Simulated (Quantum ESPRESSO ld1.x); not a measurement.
The protactinium ion Pa4+, 87 electrons, occupied as [Rn] 5f1. Calculated with ld1.x of Quantum ESPRESSO 7.5: scalar-relativistic Kohn-Sham, LDA (Slater exchange, Perdew-Zunger correlation), spin-unpolarised, spherical densities, point nucleus. Some entries of the table are withheld. Estimate them.

orbital,occ.,eigenvalue (hartree),<r^2> (bohr^2)
1s,2,-4152.99,0.0002697
2s,2,-774.442,0.004038
2p,6,-645.871,0.003593
3s,2,-195.822,0.02587
3p,6,-160.054,0.02765
3d,10,-128.552,0.02300
4s,2,-50.5443,0.1199
4p,6,-38.8586,0.1398
4d,10,-26.9469,(1)
4f,14,-14.2476,0.1539
5s,2,-12.2374,0.5182
5p,6,-8.63555,0.6597
5d,10,(2),0.9249
6s,2,-3.00305,2.423
6p,6,-2.09077,3.479
5f,1,-1.40502,2.277
6d,0,-1.18853,6.333
7s,0,-1.10038,10.37
7p,0,-0.83883,14.84
6f,0,-0.55290,18.89

Answer. 
(1) 4d <r^2> (bohr^2): 0.1528
(2) 5d eigenvalue (hartree): -4.81148

The run behind this took 1.8 s of wall time on one thread (processor not recorded).
